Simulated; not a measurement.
Neutral roentgenium, configuration [He] 2s(up 1, down 1) 2p6 3s2 3p6 3d10 4s2 4p6 4d10 4f14 5s2 5p6 5d10 5f14 6s2 6p6 6d10 7s1 (a chosen configuration; the ground configuration is not known).

All-electron calculation, scalar-relativistic Kohn-Sham, LDA (Slater exchange, Perdew-Wang correlation), spin-polarised, spherical densities, finite nucleus; open shells are filled with parallel spins first (spin-orbit coupling, left out, can overturn this in heavy ions); Fermi nuclear charge, rms radius 6.05 fm (estimated from 0.836 A^(1/3) + 0.57 fm). Program: a radial shooting solver on a logarithmic mesh with Libxc functionals.

Energy parts (hartree):
part                        energy
total                  -45759.5575
kinetic                 60047.6809
electron-nucleus      -121528.9172
Hartree                 16371.3383
exchange-correlation     -649.6595

Orbitals (lengths in bohr, moments of r in powers of bohr):
orbital,occ.,eigenvalue (hartree),<r^4>
1s up,1,-6884.819,6.610e-08
1s down,1,-6884.818,6.610e-08
2s up,1,-1395.003,8.096e-06
2s down,1,-1395.003,8.096e-06
2p up,3,-1055.701,9.649e-06
2p down,3,-1055.700,9.649e-06
3s up,1,-372.6540,0.0002880
3s down,1,-372.6538,0.0002880
3p up,3,-282.0136,0.0004216
3p down,3,-282.0134,0.0004216
3d up,5,-225.7665,0.0003395
3d down,5,-225.7662,0.0003395
4s up,1,-105.5911,0.005390
4s down,1,-105.5908,0.005390
4p up,3,-76.24747,0.008679
4p down,3,-76.24706,0.008679
4d up,5,-54.85548,0.01056
4d down,5,-54.85505,0.01056
4f up,7,-34.82314,0.009666
4f down,7,-34.82273,0.009666
5s up,1,-26.93594,0.07840
5s down,1,-26.93536,0.07839
5p up,3,-17.16895,0.1430
5p down,3,-17.16823,0.1430
5d up,5,-9.41672,0.2483
5d down,5,-9.41577,0.2483
6s up,1,-4.64328,1.424
6s down,1,-4.64177,1.422
5f up,7,-2.32641,0.6578
5f down,7,-2.32518,0.6565
6p up,3,-2.07609,3.814
6p down,3,-2.07257,3.786
7s up,1,-0.32499,89.11
7s down,0,-0.30665,91.98
6d up,5,-0.24853,32.80
6d down,5,-0.23631,32.47

The highest occupied level is 6d down at -6.430 eV. The configuration is held as typed, so some empty levels lie below it. Summed over all electrons, <r^2> = 78.17 bohr^2, which gives a Langevin (diamagnetic) susceptibility term of -61.9 x 10^-6 cm^3/mol. Spin moment in Bohr magnetons: 1.

The calculation behind this took 0.47 s of wall time on one thread (processor not recorded).
